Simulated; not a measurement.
`[CH3][Ta]([F])(=[S])[Cl]` + NH₃ → `[CH3][Ta]([NH2])(=[S])[Cl]` + H–F at 298.15 K and 1 bar (ligand exchange at a Ta–F bond).

Calculated with an electronic-structure code (gas phase, PBE0-D4/def2-TZVP geometries, no zero-point term in ΔE). CBS: MP2 limit from def2 TZ/QZ plus the TZ coupled-cluster correction, frozen cores. This one scheme is used for every species. Elements past krypton have def2 core potentials. For Ta outer-core shells are correlated without core-valence functions, which leaves a few kJ/mol of doubt a bond. One conformer a species, not always the lowest.

```json
{"species": "`[CH3][Ta]([F])(=[S])[Cl]`", "CCSD(T)/CBS energy (Eh)": "-1054.28407", "H − E (kJ/mol)": "128.1", "S (J/(mol·K))": "381.0"}
{"species": "NH₃", "CCSD(T)/CBS energy (Eh)": "-56.50880", "H − E (kJ/mol)": "100.5", "S (J/(mol·K))": "192.4"}
{"species": "`[CH3][Ta]([NH2])(=[S])[Cl]`", "CCSD(T)/CBS energy (Eh)": "-1010.37366", "H − E (kJ/mol)": "191.3", "S (J/(mol·K))": "391.3"}
{"species": "H–F", "CCSD(T)/CBS energy (Eh)": "-100.39570", "H − E (kJ/mol)": "33.5", "S (J/(mol·K))": "173.6"}
```

H − E and S are ideal-gas, rigid-rotor, harmonic terms from PBE0-D4/def2-TZVP, for one conformer and one mirror image of each species. 1 Eh = 2625.50 kJ/mol, R = 8.31446 J/(mol·K).

Question: By hand: ΔE, ΔH, ΔS and ΔG.

Answer: ΔE = (-1010.37366) + (-100.39570) − (-1054.28407) − (-56.50880) = 0.02351 Eh = 61.7 kJ/mol. Δ(H − E) = 191.3 + 33.5 − 128.1 − 100.5 = -3.8, so ΔH = 57.9 kJ/mol. ΔS = 391.3 + 173.6 − 381.0 − 192.4 = -8.5 J/(mol·K). ΔG = 57.9 − 298.15 × (-8.5)/1000 = 60.4 kJ/mol.

Question: By hand: the equilibrium constant, and the temperature at which ΔG would vanish if ΔH and ΔS stayed fixed.

Answer: log₁₀ K = −ΔG/(RT ln 10) = -10.6. ΔH and −TΔS have one sign here, so there is no such temperature.

The number of gas molecules stays the same, so ΔS is small and ΔH decides. A doubt of 5 kJ/mol in ΔE shifts log₁₀ K by 0.9 here. Other conformers and mirror images would add mixing entropy, several J/(mol·K) or more a flexible species. These are equilibria of isolated gas molecules and say nothing of rates. Largest T1 diagnostic: 0.020 (customary marks: 0.02 for closed shells, 0.045 for open ones).

ΔS is within the doubt of such terms, so its sign, and with it that verdict, could turn.

Wall times of runs on species here (2 to 10 atoms): PBE0-D4/def2-TZVP relaxation (4 runs), 0.76 s to 1.9 min each on 2 to 4 threads, plus one NVIDIA H100 GPU for one of the runs; PBE0-D4/def2-TZVP vibrational analysis (4 runs), 1.2 s to 3.3 min each on 2 to 4 threads, plus one NVIDIA H100 GPU for one of the runs. They ran on AMD EPYC 7R13 or AMD EPYC 9R45 (where recorded). Some hosts and some GPUs were shared, so the times are rough. The program was a development build.
